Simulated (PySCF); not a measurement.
**Substituent chemical shifts**

Parent skeleton `[CH2:1]=[CH:2][O:3][SiH3:4]`; one hydrogen on atom 2 is replaced by X. Hydrogens on one atom are averaged.

- PBE0-D3(BJ)/def2-SVP geometry
- shielding tensors at PBE0/pcSseg-1 (GIAO)
- program: PySCF 2.14.0 with density-fitted response routines
- single conformer, non-relativistic Hamiltonian, no solvent model, one averaged value for each set of equivalent atoms

References, each an isolated molecule treated in the same way: ¹³C (σref 184.41) and ²⁹Si (σref 351.99) and ¹H (σref 31.27) against TMS; ¹⁷O (σref 334.56) vs H2O.

Parent (X = H): C1 94.3, C2 158.7, O3 105.5, Si4 -36.8, H(C1) 4.31, H(Si4) 4.86 ppm. Effects are Δδ = δ(X) − δ(H), positive for deshielding.

(1) Give Δδ (ppm) for X = CCl3, 2-thienyl, OCHF2, 2-pyridyl.

(2) Which position responds most, and to which substituents?

## Answers

(1) 
| X | SMILES | C1 | C2 | O3 | Si4 | H(C1) | H(Si4) |
| --- | --- | --- | --- | --- | --- | --- | --- |
| CCl3 | C=C(O[SiH3])C(Cl)(Cl)Cl | +0.5 | +6.4 | +0.1 | +3.8 | +0.63 | +0.08 |
| 2-thienyl | C=C(O[SiH3])c1cccs1 | -8.0 | +1.6 | +1.3 | +0.5 | +0.38 | +0.12 |
| OCHF2 | C=C(O[SiH3])OC(F)F | -25.4 | +4.1 | +4.0 | +4.5 | -0.58 | +0.00 |
| 2-pyridyl | C=C(O[SiH3])c1ccccn1 | +0.9 | +4.8 | -10.7 | +1.5 | +1.28 | +0.20 |

(2) C1: from -25.4 ppm with OCHF2 to +0.9 ppm with 2-pyridyl.

Experimental scales use liquid or dissolved standards, which lie at an offset from isolated H2O (liquid H2O: subtract about 36 ppm).

Run times: 5 timed runs behind this (PBE0/pcSseg-1 NMR shielding; inputs of 10 to 19 atoms) took 6.1 s to 2.1 min of wall time each (median 1.9 min), on one thread of Arm Neoverse V1 or Intel Xeon at 2.5 GHz. The hosts were shared, so the times are rough.
